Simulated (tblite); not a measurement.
Species: C₇H₇OPS.
Geometry (GFN2-xTB, Å), atoms numbered from 1 in this order:
```xyz
17
C7H7OPS angstrom
C      3.2314    0.2464   -0.4145
S      2.4706   -0.9261    0.7441
C      0.7408   -0.5830    0.6867
C      0.1970    0.3961   -0.1436
C     -1.1556    0.6573   -0.1770
C     -2.1016   -0.0093    0.5928
C     -3.5142    0.3200    0.5077
O     -4.3622   -0.2397    1.1622
P     -1.7439   -1.2967    1.7336
C     -0.0287   -1.3676    1.5339
H      3.0317    1.2663   -0.0991
H      4.2978    0.0488   -0.3616
H      2.8740    0.0634   -1.4237
H      0.8419    0.9744   -0.7856
H     -1.5085    1.4334   -0.8461
H     -3.7756    1.1279   -0.2038
H      0.4981   -2.0995    2.1336
```

Calculated harmonic vibrations of the isolated species, GFN2-xTB (tblite), most abundant isotopes, no scaling. Against measured fundamentals such values can be off by several per cent, at times by over 20. One conformer, not necessarily the lowest.

Harmonic wavenumbers (cm⁻¹): 37.6, 64.4, 135.5, 138.5, 198.6, 214.3, 223.2, 285.1, 313.7, 314.3, 398.5, 421.6, 566.9, 595.2, 637.0, 699.2, 729.9, 781.1, 839.2, 859.3, 896.8, 916.8, 925.1, 933.2, 947.2, 1090.2, 1154.0, 1224.3, 1252.1, 1301.0, 1314.0, 1371.9, 1375.6, 1448.7, 1452.3, 1484.4, 1538.7, 1709.1, 2755.5, 3026.4, 3035.6, 3036.3, 3049.8, 3056.3, 3109.0.

A = 2970, B = 513.1, C = 438.8 MHz; mass 169.996 u (most abundant isotopes); point group Cs, symmetry number 1.

Task: What is the zero-point energy?

Result: ½Σν̃ = 25929 cm⁻¹ = 310.18 kJ/mol.

Task: Give the ideal-gas entropy at 400 K and 1 bar in the rigid-rotor, harmonic-oscillator model (classical rotation).

Result: Translation 179.02, rotation 131.50, vibration 174.23: S = 484.8 J/(mol K).

Task: And Cp and H(400 K) − H(0)?

Result: Cp = 204.47 J/(mol K), of which vibrations give 171.21 (their classical limit is 45 R = 374.2); H(400 K) − H(0) = 49.23 kJ/mol without the zero-point energy, 35.93 from vibrations.

Task: How do the functions run with temperature in this model?

Result: 
| T (K) | S (J/(mol K)) | Cp (J/(mol K)) | H − H(0) (kJ/mol) | G − H(0) (kJ/mol) | ln q(vib) |
| --- | --- | --- | --- | --- | --- |
| 50 | 255.8 | 54.8 | 2.12 | -10.67 | 0.63 |
| 100 | 302.1 | 81.6 | 5.54 | -24.67 | 1.87 |
| 298.15 | 430.4 | 166.3 | 30.30 | -98.02 | 7.37 |
| 373.15 | 470.9 | 195.0 | 43.87 | -131.84 | 9.42 |
| 500 | 533.8 | 235.5 | 71.29 | -195.63 | 12.82 |
| 750 | 640.5 | 289.4 | 137.48 | -342.86 | 19.12 |
| 1000 | 728.6 | 322.7 | 214.29 | -514.32 | 24.85 |

q(vib) and H(0) count from the zero-point level.

Task: Which modes carry the vibrational entropy at 400 K?

Result: 37.6 cm⁻¹: 24.96; 64.4 cm⁻¹: 20.49; 135.5 cm⁻¹: 14.37; 138.5 cm⁻¹: 14.19; 198.6 cm⁻¹: 11.29; 214.3 cm⁻¹: 10.68 J/(mol K); the other 39 give 78.25 together.

Hindered rotation and anharmonicity are outside this model. Other conformers, if any are populated, would add a mixing term that is left out.

Hardware: one thread of an Arm Neoverse V1, no GPU, shared host with 32 logical CPUs at a one-minute load of 18. Cost: 0.78 s of wall time. The figure is for the frequency step alone.
